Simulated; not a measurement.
Reactions of C4H2F4 (`FC1=CC(F)C1(F)F`).

Isolated molecules relaxed with PBE0-D4/def2-TZVP; ΔE leaves out vibrations. CCSD(T)/CBS adds triple-zeta CCSD(T) − MP2 to the extrapolated MP2 energy (def2 sets, frozen cores). This one scheme is used for every species. Double bonds are as drawn, so ΔE can hold a change between cis and trans. Functionals use def2-TZVPP. One conformer a species, not always the lowest.

```csv
reaction,CCSD(T)/CBS(def2) (kJ/mol)
`FC1=CC(F)C1(F)F` → `FC1=C(F)[C@@H](F)[C@@H]1F`,34
`FC1=CC(F)C1(F)F` → `F/C=C/C(F)=C(F)F`,?
`FC1=CC(F)C1(F)F` → `FC(F)=CC=C(F)F`,-29
`FC1=CC(F)C1(F)F` → `C=C(F)C(F)=C(F)F`,23
`FC1=CC(F)C1(F)F` + H₂ → `FC1=CCC1(F)F` + H–F,?
`FC1=CC(F)C1(F)F` → `FC(F)C#CC(F)F`,42
`FC1=CC(F)C1(F)F` + H₂ → `FC1=C[C@H](F)[C@H]1F` + H–F,-81
`FC1=CC(F)C1(F)F` → `FC1(F)C=CC1(F)F`,-30
`FC1=CC(F)C1(F)F` → `F/C=C(/F)C=C(F)F`,8
`FC1=CC(F)C1(F)F` + H₂ → `FC1C=CC1(F)F` + H–F,?
```

(1) Fill in the missing values. (Estimate.)

Largest T1 diagnostic: 0.013, for `F/C=C(/F)C=C(F)F`.

## Answers

(1) The program gave: `FC1=CC(F)C1(F)F` → `F/C=C/C(F)=C(F)F`: +16.1 kJ/mol; `FC1=CC(F)C1(F)F` + H₂ → `FC1=CCC1(F)F` + H–F: -103.8 kJ/mol; `FC1=CC(F)C1(F)F` + H₂ → `FC1C=CC1(F)F` + H–F: -104.0 kJ/mol.

Wall-clock times of runs on species here (2 to 10 atoms): PBE0-D4/def2-TZVPP single point (13 runs), 0.05 to 4 s each; CCSD(T)/def2-TZVPP single point (13 runs), 0.1 s to 11 min each. They ran on 2 to 8 threads of various AMD EPYC, Arm Neoverse and Intel Xeon processors (where recorded). Some hosts were shared, so the times are rough. The program was a development build.
